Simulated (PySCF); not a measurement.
B3LYP has the VWN-RPA correlation part, as in Gaussian. Excitations are Tamm–Dancoff values on a coarser integration grid. The basis has no diffuse functions, so Rydberg states are missing or too high.

## B11H14N11 (charge 0, multiplicity 1)

Level of theory: B3LYP-D3(BJ)/def2-SVP // PBE0-D3(BJ)/def2-SVP in PySCF 2.14.0.

```
Item                                                                  Value
-------------------------------------------  ------------------------------
HOMO                                                               -6.80 eV
dipole moment                                                        5.81 D
LUMO                                                               -0.35 eV
HOMO–LUMO gap                                                       6.45 eV
S1 excitation (TDA)                                                 5.76 eV
S1 oscillator strength                                                0.025
brightest of the four lowest singlets (TDA)                         6.21 eV
T1 excitation (TDA)                                                 5.59 eV
S1–T1 gap (TDA)                                                     0.17 eV
vertical ionisation energy (Delta-SCF)                              8.21 eV
total energy                                                   -884.6136 Ha
cost                                         around 90 core-minutes (rough)
```

```xyz
36

B     -3.7624     0.7560    -0.0004
N     -5.0284     1.4327    -0.0012
B     -6.2674     0.7348    -0.0022
N     -6.2187    -0.6923    -0.0022
B     -4.9968    -1.4230    -0.0016
N     -3.7502    -0.6980    -0.0008
B     -1.2543     0.7722     0.0009
N     -2.5125     1.4519     0.0006
B     -2.4959    -1.4038    -0.0005
N     -1.2503    -0.6827     0.0000
B      1.2544     0.7721     0.0017
N      0.0000     1.4599     0.0021
B      0.0000    -1.3965    -0.0005
N      1.2503    -0.6827     0.0001
B      3.7624     0.7559     0.0020
N      2.5125     1.4519     0.0028
B      2.4958    -1.4038    -0.0009
N      3.7502    -0.6981    -0.0002
B      6.2674     0.7346     0.0019
N      5.0284     1.4326     0.0032
B      4.9968    -1.4232    -0.0015
N      6.2187    -0.6925    -0.0004
H     -5.0527     2.4440    -0.0014
H     -7.3208     1.3297    -0.0030
H     -7.0875    -1.2095    -0.0029
H     -5.0061    -2.6310    -0.0018
H     -2.5209     2.4639     0.0009
H     -2.4889    -2.6103    -0.0009
H      0.0000     2.4719     0.0029
H      0.0000    -2.6027    -0.0015
H      2.5210     2.4639     0.0043
H      2.4888    -2.6104    -0.0024
H      7.3208     1.3295     0.0028
H      5.0528     2.4438     0.0050
H      5.0060    -2.6312    -0.0036
H      7.0875    -1.2097    -0.0013
```
